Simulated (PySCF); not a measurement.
**Working with the constants of FrH**

RHF-CCSD(T) constants of FrH, ¹Σ⁺ (singlet), closed shell (basis Fr cc-pVTZ-X2C, H cc-pVTZ-DK; spin-free X2C with a Gaussian nucleus; PySCF 2.14; masses 223.0197 and 1.0078 u):

```
ωe              : 871.3 cm⁻¹
ωexe            : 13.6 cm⁻¹
Be              : 2.6367 cm⁻¹
αe              : 0.0674 cm⁻¹
D (centrifugal) : 9.66e-05 cm⁻¹
De to Fr + H    : 1.64 eV
```

(1) Estimate the standard entropy (1 bar) and heat capacity of the ideal gas at 1000 K, rigid rotor with B0 and harmonic oscillator at the fundamental.

Correlated steps freeze 34 core orbitals. Spin–orbit coupling is left out. Where the molecule has an RHF reference, its open-shell atoms are computed with UHF.

## Answers

(1) Translation (Sackur–Tetrode, M = 224.03 u): 201.5 J/(mol K). Rotation: q = kT/(σB0) = 267 with σ = 1, 54.8. Vibration: x = hcν0/kT = 1.21, 7.19. S° = 263.5 J/(mol K); Cp = 7R/2 + 7.36 = 36.5 J/(mol K).
